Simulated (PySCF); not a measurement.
# Electronic absorption of C3H6Cl2GeO

C₃H₆Cl₂GeO.
Atom-mapped SMILES: `[CH3:1][C:2](=[O:3])[GeH2:4][CH:5]([Cl:6])[Cl:7]` (hydrogens: H8, H9, H10 on C1; H11, H12 on Ge4; H13 on C5)

Structure used (PBE0-D3(BJ)/def2-SVP), in Å, numbered top down from 1:
```
atom  x, y, z in Å
C1    -1.9779    0.7877   -0.1816
C2    -0.9832   -0.0375    0.5788
O3    -1.0463   -0.2284    1.7679
Ge4    0.6198   -0.8100   -0.3599
C5     2.0935    0.3524    0.2643
Cl6    3.6590   -0.1859   -0.3798
Cl7    1.7245    2.0360   -0.2108
H8    -2.4012    0.2027   -1.0139
H9    -1.4528    1.6476   -0.6294
H10   -2.7762    1.1375    0.4881
H11    0.8692   -2.2361    0.1502
H12    0.5981   -0.7320   -1.8948
H13    2.1718    0.3473    1.3588
```

Computed, not measured: TDDFT wB97X-D/def2-SVPD, vertical, gas phase, core orbitals frozen in the response in PySCF. Relativistic effects, spin–orbit coupling among them, are left out although an element past zinc is present.

| state | E (eV) | λ (nm) | ν̃ (cm⁻¹) | f | main configurations (H = HOMO, L = LUMO) |
| --- | --- | --- | --- | --- | --- |
| S1 | 3.63 | 341.8 | 29260 | 0.0025 | H→L (89%) |
| S2 | 6.14 | 201.8 | 49560 | 0.023 | H-1→L (38%), H→L+1 (27%), H-1→L+1 (20%) |
| S3 | 6.59 | 188.0 | 53180 | 0.011 | H→L+1 (49%), H-1→L (36%) |
| S4 | 6.75 | 183.7 | 54420 | 0.0011 | H→L+2 (59%), H-1→L+1 (16%) |
| S5 | 6.83 | 181.4 | 55120 | 0.0049 | H-1→L+1 (34%), H→L+2 (22%) |
| S6 | 7.06 | 175.6 | 56950 | 0.0090 | H-2→L (19%), H→L+3 (18%), H-2→L+1 (14%) |
| S7 | 7.13 | 173.8 | 57540 | 0.044 | H-2→L (21%), H-2→L+1 (18%), H→L+3 (11%) |
| S8 | 7.23 | 171.4 | 58330 | 0.071 | H→L+4 (48%), H→L+1 (12%), H→L+3 (11%) |
| S9 | 7.41 | 167.3 | 59760 | 0.047 | H-3→L (33%), H-3→L+1 (29%) |
| S10 | 7.46 | 166.2 | 60180 | 0.107 | H→L+3 (22%), H-4→L (22%), H-4→L+1 (13%) |

Triplets (Tamm–Dancoff): T1 3.05 eV, H→L (88%); T2 5.63 eV, H-1→L (38%), H-1→L+1 (29%), H→L+1 (13%); T3 5.94 eV, H-6→L (58%), H-1→L+1 (10%); T4 6.26 eV, H→L+3 (17%), H→L+2 (13%), H-1→L+3 (12%).

The lowest singlet lies at 3.63 eV (342 nm, ultraviolet) and is very weak; its leading configuration is HOMO→LUMO (89%). The strongest level in the table is S10 at 7.46 eV (166 nm, f = 0.107). It is the last of those listed, so stronger ones may follow. Löwdin shares by element: HOMO oxygen 45%, carbon 28% or more, germanium 14%; LUMO carbon 40% or more, oxygen 27%, germanium 12% (atoms not listed hold the other 20%). Orbital energies (eV): HOMO-3 -11.37, HOMO-2 -10.93, HOMO-1 -10.20, HOMO -9.03, LUMO 0.27, LUMO+1 1.36, LUMO+2 1.78. Weighted by f, the mean energy of these states is 7.18 eV. The oscillator strengths of these states sum to 0.320; summed over the whole spectrum of an exact calculation they would give the number of electrons, 98 (Thomas–Reiche–Kuhn). No computed singlet lies in the visible range (380 to 750 nm); the lowest, at 342 nm, stands 0.37 eV above its violet end (3.26 eV); a Tamm–Dancoff triplet lies at 406 nm, without intensity as long as spin–orbit coupling is left out. All these states lie below the vertical ionisation energy of 9.21 eV (ΔSCF). Only the lowest 10 singlets were computed, as vertical energies without vibronic structure.

One conformer stands for the species.

Cost: the TDDFT wB97X-D/def2-SVPD run behind this (13 atoms in its input) took 6.1 min of wall time on one thread of Arm Neoverse N1, with a peak memory of 1 GiB. The host was shared with other jobs.
